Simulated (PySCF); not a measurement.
A calculated (TPSS, PySCF 2.14, aug-cc-pwCVTZ-DK3, the spin-free X2C one-electron Hamiltonian (Gaussian nucleus)) atom or ion has these occupied shells.

```csv
shell,electrons,orbital energy (eV),"rms radius, mean of both spins (bohr)"
1s β,1,-92877.1,0.0175
1s α,1,-92877.0,0.0175
2s β,1,-16763.0,0.0706
2s α,1,-16763.0,0.0706
2p β,3,-14384.2,0.0653
2p α,3,-14384.1,0.0653
3s β,1,-4073.8,0.180
3s α,1,-4073.8,0.180
3p β,3,-3391.6,0.183
3p α,3,-3391.6,0.183
3d β,5,-2678.8,0.168
3d α,5,-2678.8,0.168
4s β,1,-950.36,0.393
4s α,1,-950.35,0.393
4p β,3,-725.13,0.420
4p α,3,-725.11,0.420
4d β,5,-460.22,0.445
4d α,5,-460.20,0.445
4f β,7,-174.77,0.469
4f α,7,-174.74,0.469
5s β,1,-173.25,0.859
5s α,1,-173.22,0.859
5p β,3,-108.93,0.975
5p α,3,-108.88,0.975
5d β,5,-34.883,1.26
5d α,5,-34.714,1.26
6s β,1,-17.845,2.17
6p α,3,-6.369,2.94
6p β,2,-6.315,2.94
```

(1) Name the element and its charge.

## Answers

(1) Po (polonium, neutral), in [Xe] 4f14 5d10 6s1 6p5, 6s spin antiparallel (an excited configuration).
